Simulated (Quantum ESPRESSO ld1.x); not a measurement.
All-electron atom: U in [Rn] 5f2 6d2 7s2 (not the ground configuration). Method: scalar-relativistic Kohn-Sham, LDA (Slater exchange, Perdew-Wang correlation), spin-polarised, spherical densities, point nucleus; open shells are filled with parallel spins first; computed with ld1.x of Quantum ESPRESSO 7.5.

Unscreened Slater integrals over Kohn-Sham orbitals (cm^-1). They are taken over the spin-up orbitals.

integral,value
"F0(6d,6d)",67534
"F2(6d,6d)",34890
"F4(6d,6d)",22931
"F0(6d,7s)",57225
"G2(6d,7s)",21982
"F0(6d,5f)",84157
"F2(6d,5f)",28165
"F4(6d,5f)",15207
"G1(6d,5f)",17828
"G3(6d,5f)",12938
"G5(6d,5f)",9634.5
"F0(6d,6p)",81048
"F2(6d,6p)",36501
"G1(6d,6p)",38204
"G3(6d,6p)",23878
"F0(7s,7s)",51710
"F0(7s,5f)",65120
"G3(7s,5f)",4409.9
"F0(7s,6p)",63516
"G1(7s,6p)",6119.3
"F0(5f,5f)",143480
"F2(5f,5f)",70628
"F4(5f,5f)",45760
"F6(5f,5f)",33451
"F0(5f,6p)",121540
"F2(5f,6p)",56121
"G2(5f,6p)",40011
"G4(5f,6p)",29108
"F0(6p,6p)",110660
"F2(6p,6p)",60399

Derived for the open shells (J is the average intra-shell exchange parameter used in DFT+U). 5f: F4/F2 = 0.648, F6/F2 = 0.474, J = (286 F2 + 195 F4 + 250 F6)/6435 = 5825 cm^-1. 6d: Racah B = F2/49 - 5 F4/441 = 452.0 cm^-1, C = 35 F4/441 = 1820 cm^-1, C/B = 4.03, F4/F2 = 0.657, J = (F2 + F4)/14 = 4130 cm^-1.

Run time: the run behind this took 1.1 s of wall time on one thread (processor not recorded).
